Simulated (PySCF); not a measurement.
2-fluoro-3-methylbuta-1,3-diene (C5H7F), SMILES C=C(C)C(=C)F. Atoms are numbered in the order given.

```xyz
13

C      1.3767     1.2010     0.0000
C      0.1278     0.7091     0.0000
C     -1.0881     1.5861     0.0000
C     -0.0831    -0.7429     0.0000
C     -1.2535    -1.3881     0.0000
F      1.0473    -1.4597     0.0000
H      2.2450     0.5405     0.0000
H      1.5533     2.2792     0.0000
H     -1.7149     1.3993    -0.8866
H     -1.7149     1.3993     0.8866
H     -0.8026     2.6462     0.0000
H     -2.1936    -0.8398     0.0000
H     -1.2775    -2.4785     0.0000
```
Charge 0, spin multiplicity 1.

Coordinates come from a PBE0-D3(BJ)/def2-SVP optimisation. The values are those of a single conformer.

These are HF/def2-TZVP run with PySCF values and carry that method's errors.

ESP charges are fitted to the potential on shells at 1.4 to 2.0 van der Waals radii. Atomic charges (e):

```csv
atom,IAO,meta-Löwdin,ESP fit,Mulliken,Löwdin
C1,-0.29,-0.23,-0.62,-0.23,-0.15
C2,0.00,0.01,0.31,-0.06,-0.20
C3,-0.36,-0.28,-0.59,-0.33,…
C4,0.35,0.35,0.32,0.28,…
C5,-0.36,-0.31,-0.68,-0.33,…
F6,-0.33,-0.32,-0.21,-0.28,…
H7,0.15,0.13,0.23,0.16,0.13
H8,0.14,0.11,0.23,0.13,0.12
H9,0.13,0.10,0.16,0.12,0.12
H10,0.13,0.10,0.16,0.12,0.12
H11,0.13,0.10,0.18,0.12,0.12
H12,0.15,0.12,0.25,0.15,0.13
H13,0.16,0.13,0.26,0.15,0.13
```

Q: What belongs in the gaps? (The exact figures need the calculation; the answer reports its results.)

A: 
- C3, Löwdin: -0.23
- C4, Löwdin: -0.25
- C5, Löwdin: -0.19
- F6, Löwdin: 0.15

Computed Mayer and Wiberg (Löwdin basis) orders of the bonds:
```
bond    Mayer  Wiberg
------  -----  ------
C1–C2    1.88    1.99
C2–C3    0.92    1.21
C2–C4    1.04    1.15
C4–C5    1.91    2.05
C4–F6    0.93    1.64
C1–H7    0.96    0.89
C1–H8    0.98    0.89
C3–H9    0.99    0.90
C3–H10   0.99    0.90
C3–H11   0.99    0.89
C5–H12   0.96    0.88
C5–H13   0.97    0.89
```
